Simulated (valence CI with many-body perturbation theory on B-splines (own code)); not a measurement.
Values are calculated unless marked as measured or tabulated.
Sg⁹³⁺: what the settings do

Level of theory: valence CI with perturbative core correlation (CI+MBPT): three valence electrons over a frozen Dirac-Fock core [Ne], radial functions for each j: 6 s, 6 p, 5 d, 3 f, 1 g, with the one-electron correlation potential Σ1, the two-electron term Σ2, the three-electron term Σ3, Breit, model QED; selected CI, second order for the rest, scaled by the run's own slope (own B-spline code, finite nucleus).

No measured spectrum was set against this ion. As an estimate, large intervals hold to a few tenths of a per cent, small ones and those within an open d or f shell to about a per cent.

The reference run has the lowest level (3s^2 3p1/2) J=1/2 and an ionisation energy of 16828.4 eV. Its largest variational space holds 2882 state functions.

Levels are named by their leading jj configuration (3d3/2^4 stands for four electrons in 3d with j = 3/2), which in mixed levels can hold well under half, so a name can repeat and another be missing. Letters in brackets count levels of one name in rising energy.

Changed runs:
A. box radius (bohr) 0.89668 → 2.64
B. size limit of the variational space 10000 → 6000
C. correlating orbitals by l 3 3 3 2 1 → 4 4 0 0 0; selection threshold (hartree) 2e-08 → 1e-06
D. start configuration 3s2 3p1 → 3s2 3p2 (bad on purpose)

Excitation energies of the reference run in cm⁻¹, and shifts in cm⁻¹:

```
                     Level  Reference        A     B      C
        (3s 3p1/2^2) J=1/2    2488410     +0.8     0   +348
        (3s^2 3p3/2) J=3/2   17916000     -1.5     0    +97
(3s 3p1/2 3p3/2) J=3/2 [a]   19971700     -0.7     0  -1052
    (3s 3p1/2 3p3/2) J=5/2   20216000     -0.6     0    +65
(3s 3p1/2 3p3/2) J=3/2 [b]   20389700     -1.2     0   +492
    (3s 3p1/2 3p3/2) J=1/2   20605400     -0.6     0   +907
        (3s^2 3d3/2) J=3/2   21012300     -1.7  +0.1  +3153
(3s 3p1/2 3d3/2) J=3/2 [a]   22629500     -1.4     0   +587
    (3s 3p1/2 3d3/2) J=5/2   22893700     -1.4     0  +1917
     (3p1/2^2 3p3/2) J=3/2   22930300     -0.4     0  +1231
    (3s 3p1/2 3d3/2) J=1/2   23279700     -1.4  +0.1  +3242
(3s 3p1/2 3d3/2) J=3/2 [b]   23478400     -0.9     0  +3203
    Ionisation energy (eV)    16828.4  -0.0004     0  -0.19
```

Run D: It gave no result: the electrons of core and valence do not add up to the charge. The program said: "core and valence hold 14 electrons, the ion has 13".

Run times: 3 of the runs behind this took 9.2 to 10 s of wall time each, on one thread of Arm Neoverse V1. The hosts were shared with other jobs, which can slow a run.
